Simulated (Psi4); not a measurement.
disilylmethane (CH8Si2), singlet, at a GFN2-xTB geometry, with bond 10-3 at 1.5 times its length.

Input for Psi4:
```
memory 2 GB

molecule mol {
0 1
  Si    1.469501    0.675243   -0.004315
  C     0.249959   -0.773362   -0.140745
  Si   -1.582865   -0.324499    0.068147
  H     2.839701    0.182994   -0.185178
  H     1.181014    1.668952   -1.040543
  H     1.358676    1.297376    1.316715
  H     0.513805   -1.524899    0.604684
  H     0.384534   -1.254531   -1.110514
  H    -1.982528    0.632796   -0.965442
  H    -1.915866    0.554080    2.053650
  H    -2.402995   -1.534148   -0.060719
}

set basis def2-sv(p)
set reference uhf
set stability_analysis follow
set scf_type pk

energy('scf')
print_variables()
```

Problem. What does this run give for the number of basis functions, total energy?

Solution. 
number of basis functions: 66
total energy: -620.0837 Eh

This is a broken-symmetry UHF solution (⟨S²⟩ = 0.058), not a pure singlet.
